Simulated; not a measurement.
The actinium ion Ac+, 88 electrons, occupied as [Rn] 7s2. Calculated with a radial shooting solver on a logarithmic mesh with Libxc functionals: non-relativistic Kohn-Sham, LDA (Slater exchange, Perdew-Wang correlation), spin-polarised, spherical densities, point nucleus; relativity is left out, which matters for an element this heavy.

Normalised radial functions P(r) = r R(r), r in bohr:

r,5d,7s
0.001473,0.0000,0.0152
0.001729,0.0000,0.0174
0.002029,0.0001,0.0199
0.002381,0.0001,0.0226
0.002794,0.0002,0.0255
0.003279,0.0003,0.0285
0.003848,0.0005,0.0316
0.004515,0.0007,0.0347
0.005299,0.0012,0.0376
0.006218,0.0019,0.0400
0.007297,0.0029,0.0416
0.008563,0.0045,0.0421
0.01005,0.0070,0.0410
0.01179,0.0107,0.0378
0.01384,0.0163,0.0320
0.01624,0.0246,0.0232
0.01906,0.0366,0.0113
0.02236,0.0537,-0.0037
0.02625,0.0776,-0.0208
0.0308,0.1098,-0.0386
0.03614,0.1519,-0.0546
0.04241,0.2043,-0.0654
0.04977,0.2661,-0.0674
0.05841,0.3329,-0.0574
0.06854,0.3966,-0.0338
0.08044,0.4439,0.0016
0.09364,0.4574,0.0406
0.1099,0.4201,0.0769
0.129,0.3141,0.0954
0.1513,0.1350,0.0848
0.1776,-0.1016,0.0414
0.2084,-0.3552,-0.0255
0.2446,-0.5636,-0.0931
0.287,-0.6579,-0.1320
0.3368,-0.5862,-0.1184
0.3952,-0.3365,-0.0483
0.4638,0.0517,0.0565
0.5443,0.4937,0.1529
0.6387,0.8842,0.1943
0.7496,1.1322,0.1525
0.8796,1.1932,0.0336
1.032,1.0814,-0.1212
1.211,0.8571,-0.2518
1.422,0.5970,-0.3034
1.668,0.3646,-0.2475
1.958,0.1935,-0.0922
2.297,0.0880,0.1219
2.696,0.0337,0.3371
3.164,0.0106,0.4994
3.713,0.0027,0.5753
4.357,0.0005,0.5571
5.113,0.0001,0.4627
6,0.0000,0.3293
7.041,0.0000,0.1986
8.262,0.0000,0.0999
9.696,0.0000,0.0412
11.38,0.0000,0.0136
13.35,0.0000,0.0035

5d: eigenvalue -95.329 eV, 2 radial nodes at r = 0.166, 0.455 bohr, <r> = 0.951 bohr, 90 % of the charge inside 1.39 bohr. 7s: eigenvalue -8.629 eV, 6 radial nodes at r = 0.0216, 0.0799, 0.197, 0.427, 0.912, 2.10 bohr, <r> = 4.27 bohr, 90 % of the charge inside 6.06 bohr.

Time and hardware: the calculation behind this needed 0.23 s of wall time on one thread (processor not recorded).
